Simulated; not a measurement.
Reaction (ligand exchange at a B–N bond): `CBNBN` + NH₃ → `NBN` + `CBN`

Calculated with an electronic-structure code (gas phase, PBE0-D4/def2-TZVP geometries, no zero-point term in ΔE). CCSD(T)/CBS is the MP2 limit (def2-TZVPP, def2-QZVPP) plus CCSD(T) − MP2 in def2-TZVPP, frozen cores. This one scheme is used for every species. DFT in def2-TZVPP. Each species was taken in one conformer, which may not be the lowest.

`CBNBN`:

Z-matrix (Å, degrees):
```
C
B 1 1.566
H 1 1.096 2 110.3
H 1 1.096 2 110.2 3 -115.8
H 1 1.094 2 114.4 3 122.2
N 2 1.407 1 122.7 3 -122.9
H 2 1.205 1 119.4 3 57.2
B 6 1.446 2 129.0 1 -179.9
H 6 1.010 2 116.3 1 0.0
N 8 1.394 6 122.4 2 -0.2
H 8 1.199 6 118.8 2 179.8
H 10 1.003 8 122.1 6 -179.9
H 10 1.006 8 123.4 6 -0.1
```

NH₃:

Z-matrix (Å, degrees):
```
N
H 1 1.013
H 1 1.013 2 107.1
H 1 1.013 2 107.1 3 -114.5
```

`NBN`:

```xyz
8

N     0.194   -1.198    0.309
B     0.290    0.025   -0.383
N    -0.426    1.178   -0.003
H    -0.383   -1.351    1.117
H     0.711   -2.009    0.025
H     1.014    0.089   -1.338
H    -0.346    2.041   -0.507
H    -1.054    1.225    0.779
```

`CBN`:

```xyz
9

C     0.396   -0.716    0.845
B    -0.185    0.544    0.115
N    -0.402    0.566   -1.259
H    -0.300   -1.063    1.617
H     1.318   -0.459    1.377
H     0.612   -1.560    0.183
H    -0.463    1.542    0.727
H    -0.773    1.363   -1.745
H    -0.203   -0.217   -1.860
```

```tsv
level	ΔE (kJ/mol)
BLYP-D4	-16.4
r2SCANh-D4	-16.5
PBE0	-19.1
BHLYP	-19.3
LC-ωPBE	-21.8
MP2/def2-SVP	-16.3
HF/def2-QZVPP	-16.6
HF/CBS(def2)	-16.6
```

(1) What does CCSD(T)/CBS give? (An estimate is asked.)

(2) What do rigid-rotor, harmonic-oscillator terms from PBE0-D4/def2-TZVP frequencies (298.15 K, 1 bar) make of the CCSD(T)/CBS value? (An estimate is asked.)

Largest T1 diagnostic among the species: 0.012.

## Answers

(1) The calculation gave: -11.7 kJ/mol. The listed levels differ from it by -4.7, -4.8, -7.4, -7.6, -10.1, -4.6, -4.9, -4.9 kJ/mol.

(2) Computed: ΔZPE = +2.6 kJ/mol, ΔH = -11.3 kJ/mol, ΔS = 11 J/(mol·K), ΔG = -14.5 kJ/mol.

In def2-TZVPP, CCSD(T) changes the Hartree–Fock value by +5.0 kJ/mol (the triples alone add +1.1 kJ/mol) and MP2 changes it by +4.1 kJ/mol. Leaving LDA and LC-ωPBE aside and taking each functional with its dispersion term where it has one, the values, not all of them listed here, spread over 5.7 kJ/mol, from CAM-B3LYP-D4 to B97M-V. The D4 term adds +4.3 kJ/mol with B3LYP and +2.6 kJ/mol with PBE0; it sums over pairs of atoms, weighted by their polarisabilities, and B3LYP, whose exchange is more repulsive, gets the larger term.

B3LYP here is the variant with VWN-RPA as its local correlation; programs differ in this.

CCSD(T)/CBS has its own doubt, a few kJ/mol and more with outer-core shells, so smaller differences from it don't rank the levels.

Wall times of runs on species here (4 to 13 atoms): LC-wPBE/def2-TZVPP single point (2 runs), 0.75 to 1.7 s each; CCSD(T)/def2-SVP single point (4 runs), 0.51 to 2.1 s each; B3LYP-D4/def2-TZVPP single point (4 runs), 0.83 to 4.1 s each; B97M-V/def2-TZVPP single point (4 runs), 1.2 to 7 s each; MP2/def2-QZVPP single point (3 runs), 12 to 23 s each; PBE0-D4/def2-TZVP vibrational analysis (4 runs), 7.5 to 87 s each. They ran on 2 to 4 threads of AMD EPYC 7R13 or Arm Neoverse V1 (where recorded). Some hosts were shared, and the program was a development build.
